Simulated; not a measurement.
FK (SMILES [F][K]), singlet, at a GFN2-xTB geometry (such geometries of metal compounds can be far from the true shape).

The input:
Input:
```yaml
crystal:
  periodic: [false, false, false]
  atoms:
    - {symbol: K, position_ang: [-0.00000000, -0.00000000, -0.64992819]}
    - {symbol: F, position_ang: [0.00000000, 0.00000000, 1.37207062]}
basis:
  gaussian:
    orbitals: 3-21G.json
hamiltonian:
  xc: pbe0
```
The basis file holds 3-21G in the JSON format of the Basis Set Exchange.

Question: What does this run give for the total energy, number of basis functions?

Answer: 
```
Property                           Result
-------------------------  --------------
total energy               -695.909311 Ha
number of basis functions              26
```
